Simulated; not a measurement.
Species: N VI. Configuration: [He] (the NIST ground configuration).

Calculated with a radial shooting solver on a logarithmic mesh with Libxc functionals: scalar-relativistic Kohn-Sham, RPBE, spin-unpolarised, spherical densities, point nucleus.

Energy parts (eV):
| part | energy |
|---|---|
| total | -1219.201 |
| kinetic | 1219.438 |
| electron-nucleus | -2550.337 |
| Hartree | 225.691 |
| exchange-correlation | -113.993 |

Orbitals (lengths in bohr, moments of r in powers of bohr):
orbital  occ.  eigenvalue (eV)    <r^4>
1s          2        -511.8325  0.01253

The highest occupied level is 1s at -511.83 eV. Summed over all electrons, <r^2> = 0.1391 bohr^2, which gives a Langevin (diamagnetic) susceptibility term of -0.11 x 10^-6 cm^3/mol. The density falls to 0.001 e/bohr^3 at r = 0.94 bohr. For comparison, the ionisation energy in NIST's Atomic Spectra Database is 552.07 eV (theoretical). In exact Kohn-Sham theory the highest level is minus the ionisation energy, but local and semilocal functionals leave it too shallow, through self-interaction and a potential that decays too fast; potentials with the right tail come closer.

Time and hardware: the run behind this took 0.03 s of wall time on one thread (processor not recorded).
